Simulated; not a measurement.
`FC[Se][SiH3]` + `[Cl][GaH2]` → `[SiH3][Se][GaH][Cl]` + fluoromethane  (formal exchange of groups at the Se–C bond)

Program: an electronic-structure code. Geometries: PBE0-D4/def2-TZVP. ΔE: electronic, gas phase. CCSD(T)/CBS adds triple-zeta CCSD(T) − MP2 to the extrapolated MP2 energy (def2 sets, frozen cores). This one scheme is used for every species. DFT in def2-TZVPP. For Ga, Se outer-core shells are correlated without core-valence functions, which leaves a few kJ/mol of doubt a bond. Scalar relativity is left out up to krypton. One conformer a species, not always the lowest.

CCSD(T)/CBS gives -162.2 kJ/mol.

Problem. Another level gave -155.6 kJ/mol. Which?
A. ωB97X-V/def2-TZVPP
B. SCS-MP2/def2-TZVPP
C. HF/def2-TZVPP
D. PBE0/def2-TZVPP

Solution. D. PBE0 -155.6, ωB97X-V -150.9, SCS-MP2/def2-TZVPP -159.8, HF/def2-TZVPP -165.9 kJ/mol.

Largest T1 diagnostic among the species: 0.012.

From PBE to PBE0 (25 % exact exchange), in def2-TZVPP and without D4, ΔE moves by −7.8 kJ/mol. The D4 term adds −3.7 kJ/mol with B3LYP and −2.1 kJ/mol with PBE0; it sums over pairs of atoms, weighted by their polarisabilities, and B3LYP, whose exchange is more repulsive, gets the larger term.

B3LYP here is the variant with VWN-RPA as its local correlation; programs differ in this.

CCSD(T)/CBS has its own doubt, a few kJ/mol and more with outer-core shells, so smaller differences from it don't rank the levels.

Wall times of runs on species here (4 to 9 atoms): PBE0-D4/def2-TZVPP single point (4 runs), 0.55 to 8.1 s each on 2 to 4 threads; PBE0-D4/def2-TZVP relaxation (4 runs), 2.7 to 52 s each on 2 to 4 threads, plus one NVIDIA H100 GPU for one of the runs. They ran on various AMD EPYC and Arm Neoverse processors (where recorded). Some hosts and some GPUs were shared, and the program was a development build.
